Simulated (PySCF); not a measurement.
PySCF was given this input:
```python
from pyscf import gto, scf, dft

mol = gto.Mole()
mol.atom = '''
    O     0.965243   -0.682663   -0.072977
    C     0.272153    0.258955    0.168123
    O    -0.979298    0.513219   -0.000943
    H    -1.520474   -0.198179   -0.417378
'''
mol.basis = 'cc-pvdz'
mol.charge = 0
mol.spin = 1
mol.verbose = 4
mol.build()

mf = dft.UKS(mol)
mf.xc = 'pbe'
mf.kernel()
mo_i, mo_e, stable_i, stable_e = mf.stability(internal=True, external=False, return_status=True, nroots=6, tol=1e-6)
print('internally stable:', stable_i, ' externally stable:', stable_e)
if not stable_i:
    umf = mf.copy()
    umf.scf_summary = {}
    umf.kernel(umf.make_rdm1(mo_i, mf.mo_occ))
mf.analyze()
```

Question: Estimate the <S^2> that PBE/cc-pVDZ (PySCF) returns for this input.

Answer: 0.752

Question: What is the computed HOMO energy (PBE/cc-pVDZ)?

Answer: -4.92 eV

Question: What number of basis functions does PBE/cc-pVDZ give?

Answer: 47

Question: Estimate the total energy that PBE/cc-pVDZ returns for this input.

Answer: -188.9108 Eh

These values belong to the state on which the SCF converged, which isn't shown to be the lowest.

Question: Roughly what does it cost on one core?

Answer: about 19 core-seconds (a rough figure).
